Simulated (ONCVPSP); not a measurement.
## berkelium (Bk): one change to an ONCV potential, before and after

ONCVPSP 4.0.1 input, shortened (lines: element, Z, core and valence counts, functional; n l f; lmax; l rc ep ncon nbas qcut; lloc lpopt rc5 dvloc0; l nproj debl; icmod fcfact rcfact), PBE, scalar-relativistic:

```
  Bk 97.00   13    5        4      upf
    1    0    2.00
    2    0    2.00
    2    1    6.00
    3    0    2.00
    3    1    6.00
    3    2   10.00
    4    0    2.00
    4    1    6.00
    4    2   10.00
    4    3   14.00
    5    0    2.00
    5    1    6.00
    5    2   10.00
    5    3    9.00
    6    0    2.00
    6    1    6.00
    6    2    1.00
    7    0    1.00
    3
    0    1.75    0.00    4    9    5.30
    1    2.10    0.00    3    6    5.30
    2    3.35    0.00    3    7    4.80
    3    1.15    0.00    4    8   10.50
    4    5    1.05    2.00
    0    2    1.80
    1    2    3.80
    2    2    1.90
    3    2    3.50
    0    0.00    0.00
```

Change: s: qcut 5.4; p: qcut 5.4; d: qcut 4.9; f: qcut 10.8.

Cutoffs: the cutoffs (Ha) at which the residual kinetic energy of the hardest occupied pseudo-wave falls to 1 and 0.1 mHa per electron; they do not see the model core or the augmentation charge, which bear on the density cutoff. Errors are all-electron minus pseudo energies relative to the spin-unpolarised reference configuration.

Question: What does the change do?

Answer: The potential gets softer (107 Ha and 199 Ha → 78 Ha and 193 Ha); both files keep a bound ghost (p, s); the errors of the 3 common tests hardly move.

```tsv
quantity	base	changed
cutoff, loose	107 Ha	78 Ha
cutoff, tight	199 Ha	193 Ha
loose cutoff by channel	s 14 Ha, p 10.0 Ha, d 5.4 Ha, f 107 Ha	s 14 Ha, p 10 Ha, d 5.4 Ha, f 78 Ha
bound ghosts	s, p	s, p
GHOST(+) flags under 300 eV	d at 80.3 eV	d at 78.6 eV
tests with a reliable result	3 of 4	3 of 4
error for 5f9 6s2 6p6 6d0 7s2, meV [ΔE -3.04 eV]	+1.6	+1.6
error for 5f9 6s2 6p6 6d0 7s1, meV [ΔE 3.48 eV]	-3.6	-3.7
error for 5f10 6s2 6p6 6d0 7s0, meV [ΔE 4.23 eV]	-51	-52
s: phases at 1.77 bohr within 0.05 rad from the reference energy up to (Ha; the scan ends near 5)	to the end of the scan	to the end of the scan
p: phases at 2.13 bohr within 0.05 rad from the reference energy up to (Ha; the scan ends near 5)	-0.2	-0.2
d: phases at 3.40 bohr within 0.05 rad from the reference energy up to (Ha; the scan ends near 5)	2.9	2.8
f: phases at 1.17 bohr within 0.05 rad from the reference energy up to (Ha; the scan ends near 5)	to the end of the scan	to the end of the scan
```

 A true bound ghost makes a file unfit for plane-wave use even where its test errors are small: the radial tests pick states by their node count and pass the ghost by.

Time and hardware: of two timed runs behind this, the shorter needed 7.9 s of wall time and the longer 8 s, on one thread (processor not recorded).
